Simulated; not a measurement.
Computed with an electronic-structure code on PBE0-D4/def2-TZVP structures; ΔE is electronic, products minus reactants. CCSD(T)/CBS adds triple-zeta CCSD(T) − MP2 to the extrapolated MP2 energy (def2 sets, frozen cores). This one scheme is used for every species. Functionals use def2-TZVPP. B3LYP here is the variant with VWN-RPA as its local correlation; programs differ in this. For Ge outer-core shells are correlated without core-valence functions, which leaves a few kJ/mol of doubt a bond. Scalar relativity is left out up to krypton. One conformer a species, not always the lowest.

`C[NH][GeH2][NH2]` + H₂O → `C[NH][GeH2][OH]` + NH₃  (formal hydrolysis of a Ge–N bond)

Problem. Is it downhill or uphill in electronic energy at CCSD(T)/CBS, and by how much? (Estimate.)

Solution. The calculation gave: Downhill: ΔE = -27.2 kJ/mol.

Problem. What do these levels give: B3LYP-D4, PBE0, B3LYP, MP2/def2-TZVPP, CCSD/def2-TZVPP, SCS-MP2/def2-QZVPP? (Best estimate.)

Solution. Computed: B3LYP-D4 -32.2, PBE0 -29.3, B3LYP -34.7, MP2/def2-TZVPP -29.1, CCSD/def2-TZVPP -29.3, SCS-MP2/def2-QZVPP -30.2 kJ/mol.

Largest T1 diagnostic among the species: 0.011.

In def2-TZVPP, CCSD(T) changes the Hartree–Fock value by +5.0 kJ/mol (the triples alone add −0.2 kJ/mol) and MP2 changes it by +5.4 kJ/mol.

Wall-clock times of runs on species here (3 to 12 atoms): PBE0-D4/def2-TZVPP single point (4 runs), 0.2 to 2.1 s each; CCSD(T)/def2-TZVPP single point (4 runs), 0.3 s to 2.2 min each. They ran on 2 to 4 threads of various AMD EPYC, Arm Neoverse and Intel Xeon processors (where recorded). Some hosts were shared, and the program was a development build.
